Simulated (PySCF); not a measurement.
# Molecular orbitals of At₂

B97-3 at R = 2.887 Å; basis At def2-SVP with ECP60; scalar-relativistic core potentials; PySCF 2.14. State: ¹Σg⁺ (singlet), closed shell. Only the outer orbitals are listed.

| orbital | occ. | ε (eV) | main shells (%) |
| --- | --- | --- | --- |
| σg | 2 | -22.22 | 98 s |
| σu | 2 | -20.57 | 99 s |
| σg | 2 | -9.99 | 96 p |
| πu | 2 | -8.38 | 99 p |
| πu | 2 | -8.38 | 99 p |
| πg | 2 | -6.95 | 100 p |
| πg | 2 | -6.95 | 100 p |
| σu | 0 | -3.75 | 97 p |
| σg | 0 | 6.26 | 99 s |
| σg | 0 | 6.79 | 73 d, 26 p |

**Question.** Which are the highest filled and the lowest empty level, where do they sit, and how wide is the gap?

**Answer.** Highest filled πg at -6.95 eV (in %: 100 p); lowest empty σu at -3.75 eV (in %: 97 p); the gap at B97-3 is 3.20 eV.

| Item | Value |
| --- | --- |
| bond order (Mayer) | 1.06 |
| ⟨S²⟩ | 0.000 |

Spin–orbit coupling is left out, which matters for elements this heavy, above all for dissociation energies.
